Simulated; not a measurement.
Reactions of `OCC(O)=N[SiH3]`.

Calculated with an electronic-structure code (gas phase, PBE0-D4/def2-TZVP geometries, no zero-point term in ΔE). CBS: MP2 limit from def2 TZ/QZ plus the TZ coupled-cluster correction, frozen cores. This one scheme is used for every species. Double bonds are as drawn, so ΔE can hold a change between cis and trans. Functionals use def2-TZVPP. For As outer-core shells are correlated without core-valence functions, which leaves a few kJ/mol of doubt a bond. Scalar relativity is left out up to krypton. Each species was taken in one conformer, which may not be the lowest.

```csv
reaction,CCSD(T)/CBS(def2) (kJ/mol)
`OC/C(O)=N\[SiH3]` + `C#CS` → `C#CS[SiH3]` + `N=C(O)CO`,?
`OC/C(O)=N\[SiH3]` + NH₃ → `N/C(O)=N\[SiH3]` + CH₃OH,?
`OC/C(O)=N\[SiH3]` + `N[AsH2]` → `[SiH3]N[AsH2]` + `N=C(O)CO`,-8
`OC/C(O)=N\[SiH3]` + `OBS` → `OBSCO` + `O/C=N/[SiH3]`,21
`OC/C(O)=N\[SiH3]` + `C[SiH2]O` → `C[SiH2]OCO` + `O/C=N/[SiH3]`,31
`OC/C(O)=N\[SiH3]` + `BOCO` → `BOCO[SiH3]` + `N=C(O)CO`,-34
`OC/C(O)=N\[SiH3]` + CH₃NH₂ → `CN[SiH3]` + `N=C(O)CO`,4
`OC/C(O)=N\[SiH3]` + `C[NH][AlH][OH]` → `C[NH][AlH][O][SiH3]` + `N=C(O)CO`,?
`OC/C(O)=N\[SiH3]` + `CBS` → `CBS[SiH3]` + `N=C(O)CO`,-3
```

Question: Fill in the missing values. (Estimate.)

Answer: the program gave: `OC/C(O)=N\[SiH3]` + `C#CS` → `C#CS[SiH3]` + `N=C(O)CO`: -11.7 kJ/mol; `OC/C(O)=N\[SiH3]` + NH₃ → `N/C(O)=N\[SiH3]` + CH₃OH: -7.9 kJ/mol; `OC/C(O)=N\[SiH3]` + `C[NH][AlH][OH]` → `C[NH][AlH][O][SiH3]` + `N=C(O)CO`: -64.9 kJ/mol.

Largest T1 diagnostic: 0.014, for `O/C=N/[SiH3]`.

Wall times of runs on species here (4 to 13 atoms): PBE0-D4/def2-TZVPP single point (22 runs), 0.46 to 7 s each on 2 to 4 threads, plus one NVIDIA H100 GPU for one of the runs; PBE0-D4/def2-TZVP vibrational analysis (16 runs), 7.5 s to 3.4 min each on 2 to 4 threads. They ran on various AMD EPYC, Arm Neoverse and Intel Xeon processors (where recorded). Some hosts and some GPUs were shared, so the times are rough. The program was a development build.
